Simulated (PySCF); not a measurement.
## Finite-field polarisability of Bi⁺ (bismuth, charge +1)

[Xe] 4f14 5d10 6s2 6p2, high-spin 3P determinant. All numbers are calculated (PySCF 2.14, scalar relativity by spin-free X2C-1e, in aug-cc-pVTZ-DK3). Frozen: [Xe] 4f14 5d10. Energy changes in a uniform field (μhartree):

| axis | F (au) | HF | MP2 | CCSD | CCSD(T) |
| --- | --- | --- | --- | --- | --- |
| x | 0.0029 | -101.516 | -101.677 | -101.766 | -101.839 |
| x | 0.0058 | -406.158 | -406.801 | -407.155 | -407.448 |
| y | 0.0026 | -98.615 | -98.767 | -98.960 | -99.033 |
| y | 0.0052 | -394.689 | -395.296 | -396.067 | -396.359 |

By symmetry the remaining axis equals y.

Derive α along x at CCSD(T) from the two fields.

With ΔE = −αF²/2 − γF⁴/24, α = −(16 ΔE(F) − ΔE(2F))/(6F²) = 24.22 bohr³.

And the mean polarisability at each level?

The components xx, yy, zz at CCSD(T) are 24.22, 29.29, 29.29, the third axis being equal by symmetry to one of the two computed. Means: HF 27.49, MP2 27.54, CCSD 27.58, CCSD(T) 27.60 bohr³.

Spin-orbit coupling is strong in this species (close to jj coupling), so the high-spin LS determinant is a model state, not a physical level.
